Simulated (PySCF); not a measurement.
**SMILES Cc1cccc(N)c1O, C$_{7}$H$_{9}$NO**

Molfile (atoms numbered from 1):
```
C7H9NO
     RDKit          3D

 18 18  0  0  0  0  0  0  0  0999 V2000
   -2.4748   -0.4737    0.0621 C   0  0  0  0  0  0  0  0  0  0  0  0
   -1.0972    0.0917   -0.0951 C   0  0  0  0  0  0  0  0  0  0  0  0
   -0.8758    1.3571   -0.6207 C   0  0  0  0  0  0  0  0  0  0  0  0
    0.4049    1.8662   -0.7299 C   0  0  0  0  0  0  0  0  0  0  0  0
    1.4908    1.1000   -0.3478 C   0  0  0  0  0  0  0  0  0  0  0  0
    1.3019   -0.1774    0.1611 C   0  0  0  0  0  0  0  0  0  0  0  0
    2.3769   -0.9767    0.5964 N   0  0  0  0  0  0  0  0  0  0  0  0
   -0.0020   -0.6640    0.3146 C   0  0  0  0  0  0  0  0  0  0  0  0
   -0.2200   -1.9014    0.8641 O   0  0  0  0  0  0  0  0  0  0  0  0
   -2.7265   -0.5565    1.1189 H   0  0  0  0  0  0  0  0  0  0  0  0
   -3.2103    0.1589   -0.4272 H   0  0  0  0  0  0  0  0  0  0  0  0
   -2.5195   -1.4750   -0.3615 H   0  0  0  0  0  0  0  0  0  0  0  0
   -1.7207    1.9507   -0.9366 H   0  0  0  0  0  0  0  0  0  0  0  0
    0.5621    2.8581   -1.1260 H   0  0  0  0  0  0  0  0  0  0  0  0
    2.4953    1.4872   -0.4462 H   0  0  0  0  0  0  0  0  0  0  0  0
    3.2731   -0.5507    0.4034 H   0  0  0  0  0  0  0  0  0  0  0  0
    2.3503   -1.9207    0.2293 H   0  0  0  0  0  0  0  0  0  0  0  0
    0.5826   -2.1676    1.3294 H   0  0  0  0  0  0  0  0  0  0  0  0
  1  2  1  0
  2  3  2  0
  3  4  1  0
  4  5  2  0
  5  6  1  0
  6  7  1  0
  6  8  2  0
  8  9  1  0
  8  2  1  0
  1 10  1  0
  1 11  1  0
  1 12  1  0
  3 13  1  0
  4 14  1  0
  5 15  1  0
  7 16  1  0
  7 17  1  0
  9 18  1  0
M  END
```

Computed with GIAO HCTH407/pcseg-1 magnetisability, rotational g tensor and spin-rotation constants, non-relativistic, gas phase (PySCF 2.14.0). Geometry: GFN2-xTB.

(1) What are the magnetisability and the molar susceptibility?

(2) Split it along the inertial axes a, b, c into diamagnetic and paramagnetic parts about the centre of mass, with the quadrupole moment.

(3) And the rotational g tensor?

Results:

(1) Isotropic -1380 × 10⁻³⁰ J/T², or -83.1 × 10⁻⁶ cm³/mol; principal values -1953, -1098, -1088 × 10⁻³⁰ J/T², anisotropy 860 × 10⁻³⁰ J/T² (root of half the summed squared differences of the principal values). The susceptibility is in cgs units.

(2) 
```tsv
axis	χ (10⁻⁶ cm³/mol)	diamagnetic (10⁻⁶ cm³/mol)	paramagnetic (10⁻⁶ cm³/mol)	summed x² of all electrons (Å²)	quadrupole Θ (D Å)
a	-66.1	-624.0	557.9	172.7	+9.57
b	-65.6	-792.4	726.8	133.0	-0.31
c	-117.6	-1297.3	1179.7	14.0	-9.27
```
Anisotropies 2χaa − χbb − χcc = +51.0 and 2χbb − χaa − χcc = +52.5 × 10⁻⁶ cm³/mol. Θ is traceless in Buckingham's convention.

(3) 
| axis | rotational constant (GHz) | g | nuclear part | electronic part |
| --- | --- | --- | --- | --- |
| a | 2.3177 | -0.0321 | 0.5754 | -0.6075 |
| b | 1.8115 | -0.0206 | 0.5979 | -0.6185 |
| c | 1.0258 | +0.0160 | 0.5845 | -0.5685 |

Asymmetric top; isotopes 12C, 1H, 14N, 16O; no vibrational averaging.

Cost: the PySCF run behind this (18 atoms in its input) needed 37 s of wall time on one thread of Arm Neoverse V2, with a peak memory of 0.68 GiB. The host was shared with other jobs.
